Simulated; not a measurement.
The numbers below are computed, except where a source is named.
Q: Fm III, 98 electrons, occupied as [Rn] 5f11 6d1 (not the ground configuration). Code: a radial shooting solver on a logarithmic mesh with Libxc functionals. Model: Dirac Kohn-Sham, B86b exchange with PBE correlation, spin-unpolarised, spherical densities, point nucleus; open shells fill j = l - 1/2 first.

Spin-orbit splittings of the eigenvalues, e(l+1/2) - e(l-1/2), with zeta = 2 splitting/(2l+1) and mean radii in bohr:

| shell | occ. | splitting (eV) | zeta (eV) | <r> j=l-1/2 | <r> j=l+1/2 |
|---|---|---|---|---|---|
| 2p | 6 | 5857 | 3905 | 0.03948 | 0.05089 |
| 3p | 6 | 1379 | 919.5 | 0.1208 | 0.1412 |
| 3d | 10 | 264.4 | 105.8 | 0.1211 | 0.1270 |
| 4p | 6 | 374.4 | 249.6 | 0.2759 | 0.3147 |
| 4d | 10 | 66.32 | 26.53 | 0.3084 | 0.3195 |
| 4f | 14 | 18.42 | 5.262 | 0.3022 | 0.3075 |
| 5p | 6 | 96.94 | 64.63 | 0.5841 | 0.6654 |
| 5d | 10 | 14.34 | 5.735 | 0.7270 | 0.7546 |
| 5f | 11 | ? | ? | 1.059 | 1.094 |
| 6p | 6 | 15.38 | 10.25 | 1.381 | 1.645 |
| 6d | 1 | 0.9184 | 0.3673 | 2.455 | 2.591 |
| 7p | 0 | 1.819 | 1.213 | 3.755 | 4.316 |

Estimate the 5f splitting.

A: 2.062 eV (zeta = 0.5890 eV).

Time and hardware: the calculation behind this took 0.26 s of wall time on one thread (processor not recorded).
